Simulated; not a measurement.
The same substitution along the group B, Al, Ga, In.

Gas-phase electronic energies from the program, PBE0-D4/def2-TZVP geometries. CCSD(T)/CBS is the MP2 limit (def2-TZVPP, def2-QZVPP) plus CCSD(T) − MP2 in def2-TZVPP, frozen cores. This one scheme is used for every species. Functionals use def2-TZVPP. Elements past krypton have def2 core potentials. For Ga, In outer-core shells are correlated without core-valence functions, which leaves a few kJ/mol of doubt a bond. Scalar relativity is left out up to krypton.

| reaction | r2SCAN-D4 (kJ/mol) |
| --- | --- |
| `CBCl` + `FC1N[SiH2]1` → `CN1[SiH2]C1F` + `BCl` | 83 |
| `[CH3][AlH][Cl]` + `FC1N[SiH2]1` → `CN1[SiH2]C1F` + `[AlH2][Cl]` | 74 |
| `[CH3][GaH][Cl]` + `FC1N[SiH2]1` → `CN1[SiH2]C1F` + `[Cl][GaH2]` | 63 |
| `[CH3][InH][Cl]` + `FC1N[SiH2]1` → `CN1[SiH2]C1F` + `[Cl][InH2]` | 51 |

**Question.** Give the CCSD(T)/CBS values in the same order. (Estimate.)

**Answer.** Computed: 79, 72, 67, 58 kJ/mol.

Largest T1 diagnostic: 0.014, for `[Cl][InH2]`.

Wall-clock times of runs on species here: PBE0-D4/def2-TZVP vibrational analysis (9 runs), 2.9 to 98 s each. They ran on 2 to 4 threads of Arm Neoverse V1 or Arm Neoverse V2 (where recorded). Some shared hosts; development build.
